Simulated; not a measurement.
Input file:

```yaml
crystal:
  periodic: [false, false, false]
  atoms:
    - { symbol: B, position_ang: [0.0, 0.0, 0.0] }
    - { symbol: C, position_ang: [0.0, 0.0, 1.6] }
    - { symbol: H, position_ang: [-0.9996, -0.3092, 1.9705] }
    - { symbol: H, position_ang: [0.7676, -0.7111, 1.9705] }
    - { symbol: H, position_ang: [0.232, 1.0203, 1.9705] }
    - { symbol: Cl, position_ang: [1.6108, 0.0, -0.93] }
    - { symbol: C, position_ang: [-1.3856, 0.0, -0.8] }
    - { symbol: H, position_ang: [-1.9458, -0.9305, -0.5708] }
    - { symbol: H, position_ang: [-1.9898, 0.8797, -0.4946] }
    - { symbol: H, position_ang: [-1.1839, 0.0508, -1.8903] }
basis:
  gaussian: { orbitals: "6-31G*" }
hamiltonian:
  xc: pbe0
  dispersion: d4
relax:
  f_tol: 0.02
  max_steps: 40
output:
  orbitals: {}
```

Run as:

```bash
$ dft run input.yaml --threads 2 --pin off --max-ram 3072MiB --backend cpu --events-out ev --progress --plain --runs-dir out
```

Hardware: 2 threads of Arm Neoverse V2, on a shared host.

Q: Roughly how long does this run take, and how much memory?

A: 31 s, with a peak of 0.15 GiB, for 22 ionic steps.
